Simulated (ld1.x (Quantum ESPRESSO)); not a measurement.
# What the settings do to the RRKJ potential of gadolinium (Gd)

Base potential:

```json
{
 "Element": "Gd",
 "Generator": "ld1.x (Quantum ESPRESSO) 7.5",
 "Type": "norm-conserving RRKJ (Kleinman–Bylander form)",
 "Functional": "PBEsol",
 "Relativity": "scalar-relativistic",
 "Frozen core": "[Kr] 4d10",
 "Valence charge": "18",
 "Reference configuration": "4f7 5s2 5p6 5d1 6s2 6p0",
 "Partial waves": "5s (bound): rc 2.10 bohr; 5p (bound): rc 2.65 bohr; 5d (bound): rc 3.30 bohr; 4f (bound): rc 0.85 bohr",
 "Local potential": "all-electron potential smoothed inside 1.30 bohr (lloc = -1)",
 "Core correction": "none"
}
```

Occupied shells without a wave of their own: 6s. They enter only through the test configuration that unscreens the potential.

All-electron outer shells of the reference configuration (PBEsol, scalar-relativistic, ld1.x):

```
shell  level (eV)  outermost node (bohr)  outermost maximum (bohr)
   4p     -276.08                   0.29                      0.54
   4d     -147.59                   0.27                      0.56
   5s      -49.77                   0.65                      1.20
   5p      -27.28                   0.70                      1.35
   4f       -8.73                      –                      0.56
   6s       -4.15                   1.60                      3.37
   5d       -2.56                   0.79                      1.97
   6p       -1.31                   1.92                      4.55
```

Cutoffs, loose and tight: the cutoffs (Ry, on a coarse ladder) from which the occupation-weighted sum of valence levels, in a spherical-Bessel basis at the reference potential, stays within 10 and 1 mRy of its value at 400 Ry. They do not see the model core or the augmentation charge, which bear on the density cutoff. Test errors are all-electron minus pseudo excitation energies from the reference, over the configurations 4f7 5s2 5p6 5d1 6s1 6p0; 4f7 5s2 5p6 5d1 6s0 6p0; 4f7 5s2 5p6 5d0 6s0 6p0; 4f7 5s2 5p6 5d0 6s2 6p0; 4f6 5s2 5p6 5d2 6s2 6p0; 4f7 5s2 5p6 5d2 6s0 6p0; 4f7 5s2 5p6 5d1 6s0 6p2. A dash means not determined; rows that change the core or the reference have their own tests.

A true bound ghost makes a file unfit for plane-wave use even where its test errors are small: the radial tests pick states by their node count and pass the ghost by. Where a test does run into it, the solver fails or the error is huge.

Cutoffs are not given where the Bessel-basis levels miss the radial ones by over 6 mRy, ghosts where they miss by over 20 mRy; a channel whose overlap is not positive is not tested.

| change | outcome | cutoff, loose | cutoff, tight | bound ghosts | largest test error (meV) |
| --- | --- | --- | --- | --- | --- |
| base | generated | 300 Ry | over 300 Ry | s | no test is counted, since the test run did not reproduce the reference configuration |
| local potential all-electron potential smoothed inside 2.35 bohr (lloc = -1) | generated, misses its reference levels by 0.43 eV | 300 Ry | over 300 Ry | none | +2090 |
| functional PBE | failed: run_pseudo: Errors in PS-KS equation | – | – | – | – |
| reference 4f7 5s2 5p6 5d1 6s1.5 6p0.5 | generated | 300 Ry | over 300 Ry | s | no test is counted, since the test run did not reproduce the reference configuration |
| local potential all-electron potential smoothed inside 2.92 bohr (lloc = -1) | generated, misses its reference levels by 0.45 eV | 300 Ry | over 300 Ry | none | -2377 |
| wave 4f (bound): rc 0.85 bohr becomes 4f (bound): rc 1.26 bohr | generated | 180 Ry | 260 Ry | s | no test is counted, since the test run did not reproduce the reference configuration |
| all radii scaled by about 0.93 (s 1.96, p 2.46, d 3.08, f 0.80 bohr); local potential all-electron potential smoothed inside 1.20 bohr (lloc = -1) | generated | over 300 Ry | over 300 Ry | s | no test is counted, since the test run did not reproduce the reference configuration |
| wave 5s (bound): rc 2.10 bohr becomes 5s (bound): rc 3.26 bohr | generated | 300 Ry | over 300 Ry | s | no test is counted, since the test run did not reproduce the reference configuration |
| wave 5p (bound): rc 2.65 bohr becomes 5p (bound): rc 3.50 bohr | generated | 300 Ry | over 300 Ry | s | no test is counted, since the test run did not reproduce the reference configuration |
| wave 5p (bound): rc 2.65 bohr becomes 5p (bound): rc 4.04 bohr | generated | 300 Ry | over 300 Ry | s | no test is counted, since the test run did not reproduce the reference configuration |

Q: What comes out with this change to the base: type TM; local potential the d channel?

A: outcome: failed: the pseudo-atom did not reach self-consistency.

Q: What comes out with this change to the base: local potential the d channel?

A: outcome: generated; bound ghosts: not determined; largest test error (meV): no test is counted, since the test run did not reproduce the reference configuration.

Q: What comes out with this change to the base: wave 5d (bound): rc 3.30 bohr becomes 5d (bound): rc 5.02 bohr?

A: outcome: generated; cutoff, loose: 300 Ry; cutoff, tight: over 300 Ry; bound ghosts: d, s; largest test error (meV): no test is counted, since the test run did not reproduce the reference configuration.

Run times: 13 timed runs behind this (2 unconverged or failed) lasted 1.3 to 29 s of wall time each (median 9.5 s), on one thread (processor not recorded).
